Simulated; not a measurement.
Rn+, configuration [Hg] 6p5 (the NIST ground configuration). All-electron calculation, scalar-relativistic Kohn-Sham, LDA (Slater exchange, Perdew-Wang correlation), spin-unpolarised, spherical densities, point nucleus. Program: a radial shooting solver on a logarithmic mesh with Libxc functionals. Some entries of the table are withheld. Estimate them.

| orbital | occ. | eigenvalue (hartree) | <1/r> (bohr^-1) |
|---|---|---|---|
| 1s | 2 | -3623.000 | 109.4 |
| 2s | 2 | -660.0638 | (1) |
| 2p | 6 | -559.7377 | 22.17 |
| 3s | 2 | -162.1308 | (2) |
| 3p | 6 | -133.7787 | 8.502 |
| 3d | 10 | -106.6343 | 7.948 |
| 4s | 2 | (3) | (4) |
| 4p | 6 | -29.60589 | 3.678 |
| 4d | 10 | -19.42653 | 3.317 |
| 4f | 14 | -8.32352 | 2.951 |
| 5s | 2 | -7.76442 | 1.796 |
| 5p | 6 | -5.04500 | 1.546 |
| 5d | 10 | -2.04964 | 1.223 |
| 6s | 2 | (5) | 0.7079 |
| 6p | 5 | -0.59362 | 0.5435 |

Answer. 
(1) 2s <1/r> (bohr^-1): 25.73
(2) 3s <1/r> (bohr^-1): 9.518
(3) 4s eigenvalue (hartree): -38.88670
(4) 4s <1/r> (bohr^-1): 4.126
(5) 6s eigenvalue (hartree): -1.14265

The run behind this took 0.19 s of wall time on one thread (processor not recorded).
